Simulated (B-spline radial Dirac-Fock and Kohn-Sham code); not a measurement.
# Md⁺: L2-M45M45 lines in intermediate coupling

System: the Md⁺ ion, configuration [Rn] 5f14 (an excited configuration).

The computed values come from a radial B-spline solver: Dirac-Fock (average of configuration) total-energy differences with a finite nucleus, the Breit interaction including its frequency dependence, and self-energy and vacuum-polarisation corrections. The two-hole levels come from diagonalising the Coulomb interaction among the jj configurations; intensities are independent-particle Coulomb rates. Kinetic energies are from the vacuum level. Correlation energy is missing from these numbers.

```tsv
kinetic energy (eV)	J	leading jj holes (weight)	leading LS term (weight)	intensity (%)
17511.1	0	M4M4 (1.00)	³P0 (0.56)	1.7
17545.1	2	M4M4 (1.00)	³F2 (0.65)	18.0
17806.3	4	M4M5 (1.00)	¹G4 (0.83)	67.4
17807.4	1	M4M5 (1.00)	³P1 (1.00)	1.0
17813.9	2	M4M5 (1.00)	³P2 (0.51)	1.3
17827.8	3	M4M5 (1.00)	³F3 (1.00)	8.3
18056.9	0	M5M5 (1.00)	¹S0 (0.56)	0.1
18086.2	2	M5M5 (1.00)	¹D2 (0.48)	1.5
18098.3	4	M5M5 (1.00)	³F4 (0.83)	0.7
```

The strongest line, by its leading LS label ¹G4, lies at 17806.3 eV. The mean weight of the leading component is 1.00 in jj and 0.71 in LS coupling, so jj labels describe these levels better.
